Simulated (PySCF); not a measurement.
Geometry:
```tsv
atom	x (Å)	y (Å)	z (Å)
In1	0.000	0.006	-2.674
N2	-0.011	0.000	-0.245
C3	-0.005	-0.002	0.908
C4	0.003	-0.004	2.356
H5	-1.029	-0.039	2.735
H6	0.492	0.907	2.729
H7	0.551	-0.883	2.725
H8	1.732	0.005	-2.832
H9	-0.869	1.503	-2.847
H10	-0.864	-1.494	-2.854
```

PySCF 2.14.0 with density-fitted response routines calculation with σ from GIAO-KT2/pcSseg-1 (def2-TZVP on In) and geometry: PBE0-D3(BJ)/def2-SVP; fast rotation and ring inversion assumed for equivalent nuclei, one conformer, scalar relativity only through the core potential, in vacuum.

Referencing at the same level of theory: 13C, 1H against TMS; 15N vs NH3.

```json
{"atoms": "H8/H9/H10", "nucleus": "1H", "count": "3", "δ (ppm)": "?"}
{"atoms": "H5/H6/H7", "nucleus": "1H", "count": "3", "δ (ppm)": "?"}
{"atoms": "C4", "nucleus": "13C", "count": "1", "δ (ppm)": "1.9"}
{"atoms": "N2", "nucleus": "15N", "count": "1", "δ (ppm)": "242.5"}
{"atoms": "C3", "nucleus": "13C", "count": "1", "δ (ppm)": "113.2"}
```

Fill in the missing shifts.

Answers


- H8/H9/H10: 5.32 ppm, hydrogen on a In bonded to N
- H5/H6/H7: 2.07 ppm, hydrogen on a carbon bonded to C

In is described by an effective core potential, so it has no shielding of its own here; spin–orbit effects on the atoms bonded to it, which can be large, are absent, and the values of these neighbours are rough. Shifts are as computed, not scaled to solution data. Of 1211 compounds with measured shifts, 218 miss one by over three times the rms of a fit or turn the order of signals round; such compounds aren't used in these exercises. Experimental scales use liquid or dissolved standards, which lie at an offset from isolated NH3 (liquid NH3: subtract about 20 ppm). Unscaled 15N shifts of sp2 nitrogen come out 20 to 40 ppm too high even then.

The KT2/pcSseg-1 In:def2-TZVP NMR shielding run behind this (10 atoms in its input) took 13 s (wall time) on one thread (processor not recorded).
